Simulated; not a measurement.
`[BH2][GeH]([CH3])[SiH3]` + PH₃ → `[CH3][GeH]([SiH3])[PH2]` + BH₃  (cleavage of the Ge–B bond)

Calculated with an electronic-structure code (gas phase, PBE0-D4/def2-TZVP geometries, no zero-point term in ΔE). CCSD(T)/CBS adds triple-zeta CCSD(T) − MP2 to the extrapolated MP2 energy (def2 sets, frozen cores). This one scheme is used for every species. Functionals use def2-TZVPP. For Ge outer-core shells are correlated without core-valence functions, which leaves a few kJ/mol of doubt a bond. Scalar relativity is left out up to krypton. One conformer a species, not always the lowest.

```csv
level,ΔE (kJ/mol)
PBE,-23.5
PBE0,-27.7
MP2/def2-QZVPP,-37.4
CCSD/CBS(def2),-29.6
```

Problem. What does CCSD(T)/CBS give? (Best estimate.)

Solution. The program gave: -30.3 kJ/mol. The listed levels differ from it by 6.8, 2.6, -7.1, 0.7 kJ/mol.

Largest T1 diagnostic among the species: 0.013.

From PBE to PBE0 (25 % exact exchange), in def2-TZVPP and without D4, ΔE moves by −4.2 kJ/mol. The D4 term adds −5.6 kJ/mol with B3LYP and −3.2 kJ/mol with PBE0; it sums over pairs of atoms, weighted by their polarisabilities, and B3LYP, whose exchange is more repulsive, gets the larger term.

CCSD(T)/CBS has its own doubt, a few kJ/mol and more with outer-core shells, so smaller differences from it don't rank the levels.

B3LYP here is the variant with VWN-RPA as its local correlation; programs differ in this.

Wall-clock times of runs on species here (4 to 13 atoms): PBE0-D4/def2-TZVPP single point (4 runs), 0.45 to 4.7 s each; CCSD(T)/def2-TZVPP single point (4 runs), 0.85 s to 4.5 min each. They ran on 2 to 4 threads of Arm Neoverse V2 or Intel Xeon Platinum 8259CL (where recorded). Some hosts were shared, so the times are rough. The program was a development build.
